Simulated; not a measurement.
B2+, 3 electrons, occupied as 1s1.5 2s1 3s0.5 (fractional occupations, a model configuration). Method: non-relativistic Kohn-Sham, RPBE, spin-polarised, spherical densities, point nucleus; open shells are filled with parallel spins first; computed with a radial shooting solver on a logarithmic mesh with Libxc functionals.

Normalised radial functions P(r) = r R(r), r in bohr:

r	1s up	1s down	3s up
0.01986	0.3894	0.3844	0.0486
0.02484	0.4751	0.4690	0.0593
0.03108	0.5761	0.5687	0.0718
0.03889	0.6931	0.6842	0.0863
0.04904	0.8307	0.8201	0.1031
0.06135	0.9772	0.9648	0.1208
0.07676	1.1320	1.1179	0.1389
0.09603	1.2867	1.2710	0.1560
0.1201	1.4282	1.4116	0.1697
0.1515	1.5426	1.5262	0.1768
0.1895	1.6010	1.5863	0.1723
0.2371	1.5878	1.5769	0.1515
0.2967	1.4887	1.4836	0.1097
0.3741	1.2940	1.2963	0.0411
0.4681	1.0356	1.0449	-0.0480
0.5856	0.7453	0.7602	-0.1509
0.7326	0.4700	0.4874	-0.2488
0.9166	0.2540	0.2667	-0.3150
1.156	0.1094	0.1154	-0.3092
1.446	0.0376	0.0397	-0.1991
1.809	0.0094	0.0100	0.0106
2.263	0.0016	0.0017	0.2686
2.854	0.0001	0.0002	0.4965
3.571	0.0000	0.0000	0.5971
4.468	0.0000	0.0000	0.5122
5.589	0.0000	0.0000	0.3278
6.993	0.0000	0.0000	0.1536
8.819	0.0000	0.0000	0.0449
11.03	0.0000	0.0000	0.0083

1s up: eigenvalue -242.80 eV, 0 radial nodes, <r> = 0.315 bohr, 90 % of the charge inside 0.563 bohr. 1s down: eigenvalue -233.38 eV, 0 radial nodes, <r> = 0.320 bohr, 90 % of the charge inside 0.573 bohr. 3s up: eigenvalue -13.326 eV, 2 radial nodes at r = 0.417, 1.79 bohr, <r> = 3.86 bohr, 90 % of the charge inside 5.57 bohr.

Run time: the run behind this took 0.05 s of wall time on one thread of Arm Neoverse V2. The host was shared, so the time is rough.
